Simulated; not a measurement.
Reactions of `ClBB[SeH]`.

Program: an electronic-structure code. Geometries: PBE0-D4/def2-TZVP. ΔE: electronic, gas phase. CCSD(T)/CBS adds triple-zeta CCSD(T) − MP2 to the extrapolated MP2 energy (def2 sets, frozen cores). This one scheme is used for every species. DFT in def2-TZVPP. For Ge, Se outer-core shells are correlated without core-valence functions, which leaves a few kJ/mol of doubt a bond. Scalar relativity is left out up to krypton. Each species was taken in one conformer, which may not be the lowest.

| reaction | CCSD(T)/CBS(def2) (kJ/mol) |
| --- | --- |
| `ClBB[SeH]` + NH₃ → `B[SeH]` + `NBCl` | -145 |
| `ClBB[SeH]` + `O[SiH2][SiH3]` → `O[SiH2][SiH2][SeH]` + `BBCl` | 29 |
| `ClBB[SeH]` + `COCO` → `OCOB[SeH]` + `CBCl` | -216 |
| `ClBB[SeH]` + `[F][AlH][F]` → `[F][AlH][SeH]` + `FBBCl` | 35 |
| `ClBB[SeH]` + `OF` → `OBCl` + `FB[SeH]` | ? |
| `ClBB[SeH]` + `B[CH](C)[GeH3]` → `BBB[SeH]` + `C[CH](Cl)[GeH3]` | ? |
| `ClBB[SeH]` + `CNN` → `NB[SeH]` + `CNBCl` | -432 |
| `ClBB[SeH]` + H₂S → `SBBCl` + H₂Se | -1 |

Question: Fill in the missing values. (Best estimate.)

Answer: The calculation gave: `ClBB[SeH]` + `OF` → `OBCl` + `FB[SeH]`: -702.5 kJ/mol; `ClBB[SeH]` + `B[CH](C)[GeH3]` → `BBB[SeH]` + `C[CH](Cl)[GeH3]`: +164.9 kJ/mol.

Largest T1 diagnostic: 0.015, for `SBBCl`.

Wall times of runs on species here (3 to 13 atoms): PBE0-D4/def2-TZVPP single point (25 runs), 0.25 to 3.9 s each on 2 to 4 threads; PBE0-D4/def2-TZVP vibrational analysis (20 runs), 2.9 s to 3 min each on 2 threads. They ran on various AMD EPYC, Arm Neoverse and Intel Xeon processors (where recorded). Some hosts were shared with other jobs. The program was a development build.
